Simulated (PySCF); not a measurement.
# Dy(ox) at several levels of theory

Computed with PySCF 2.14.0 (density fitting, no spin-orbit coupling) at the geometry relaxed with PBE0:

```xyz
7
Dy(ox) (singlet in the valence; each metal's 4f electrons, 10 of them, lie in its core potential, out of spins and levels)
Dy    0.0000    0.0000   -0.7563
O     1.3105    0.0000    0.9743
O    -1.3105    0.0000    0.9743
C     0.7914    0.0000    2.1883
C    -0.7914    0.0000    2.1883
O     1.4068    0.0000    3.2189
O    -1.4068    0.0000    3.2189
```

```csv
level,basis,state,HOMO (eV),gap (eV),charge on Dy1 (e),population of f-type functions on Dy1 (polarisation alone where 4f lies in the core),dipole about the centre of mass (D),largest force component (eV/Å)
PBE0,"Dy lcecp-0-SVP with ECP56, O def2-SVP, C def2-SVP",singlet,–,–,1.05,0.03,14.67,0.01
TPSS,the same,singlet,–,–,0.96,0.03,13.71,1.02
r2SCAN,the same,singlet,–,–,1.03,0.03,14.39,0.47
```

In the lcecp rows the 4f levels are missing from HOMO and gap, and the state counts the valence alone.

Charges are Mulliken's, which hang on the basis. The relaxation used the grid (50, 194), these runs (75, 302) or, all-electron (x2c bases, spin-free X2C Hamiltonian), (99, 590).

Task: What does PBE0 with Dy lcecp-0-TZVP with ECP56, O def2-TZVP, C def2-TZVP give here?

Result: state singlet, charge on Dy1 (e) 1.25, population of f-type functions on Dy1 (polarisation alone where 4f lies in the core) 0.04, dipole about the centre of mass (D) 15.40, largest force component (eV/Å) 0.40. Time: 24 s on 2 threads of Intel(R) Xeon(R) Platinum 8375C CPU @ 2.90GHz (Ice Lake) (shared host), from free ions and atoms.

An lcecp potential fixes the number of 4f electrons, so in runs with it no electron can move into or out of that shell; real Dy(II) is rare or takes another configuration.
